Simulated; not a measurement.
Consider the formal exchange of groups at the Si–O bond: `[OH][Cd][O][SiH3]` + `C1=C[SiH2]O1` → `[SiH3]C1=C[SiH2]O1` + `[OH][Cd][OH]`.

Program: an electronic-structure code. Geometries: PBE0-D4/def2-TZVP. ΔE: electronic, gas phase. CCSD(T)/CBS is the MP2 limit (def2-TZVPP, def2-QZVPP) plus CCSD(T) − MP2 in def2-TZVPP, frozen cores. Functionals use def2-TZVPP. B3LYP here is the variant with VWN-RPA as its local correlation; programs differ in this. HSE06 is defined as in plane-wave codes. Elements past krypton have def2 core potentials. For Cd outer-core shells are correlated without core-valence functions, which leaves a few kJ/mol of doubt a bond. Each species was taken in one conformer, which may not be the lowest.

(1) Is it downhill or uphill in electronic energy at CCSD(T)/CBS, and by how much? (Estimate.)

(2) What do these levels give: BLYP-D4, B97M-V, PBE0-D4, PBE-QIDH, BLYP, PBE0, B3LYP, HSE06, CAM-B3LYP, RPA@PBE/def2-TZVPP, CCSD(T)/def2-SVP, CCSD/def2-TZVPP? (Best estimate.)

Largest T1 diagnostic among the species: 0.017.

Answers

(1) Computed: Uphill: ΔE = +104.4 kJ/mol.

(2) The program gave: BLYP-D4 94.0, B97M-V 111.3, PBE0-D4 99.4, PBE-QIDH 110.4, BLYP 98.9, PBE0 101.7, B3LYP 107.2, HSE06 101.4, CAM-B3LYP 112.4, RPA@PBE/def2-TZVPP 108.9, CCSD(T)/def2-SVP 111.6, CCSD/def2-TZVPP 113.8 kJ/mol.

Leaving LDA and LC-ωPBE aside and taking each functional with its dispersion term where it has one, the values, not all of them listed here, spread over 30.3 kJ/mol, from revPBE-D4 to BHLYP-D4. From BLYP to BHLYP (50 % exact exchange), in def2-TZVPP and without D4, ΔE moves by +20.5 kJ/mol.

Wall-clock times of runs on species here (5 to 11 atoms): BLYP-D4/def2-TZVPP single point (4 runs), 0.45 to 2.4 s each; PBE0-D4/def2-TZVPP single point (4 runs), 0.5 to 3.4 s each; B97M-V/def2-TZVPP single point (4 runs), 1.4 to 10 s each; CCSD(T)/def2-TZVPP single point (4 runs), 11 s to 3.5 min each. They ran on 2 to 4 threads of AMD EPYC 9R45 or Arm Neoverse V1. The hosts were shared with other jobs. The program was a development build.
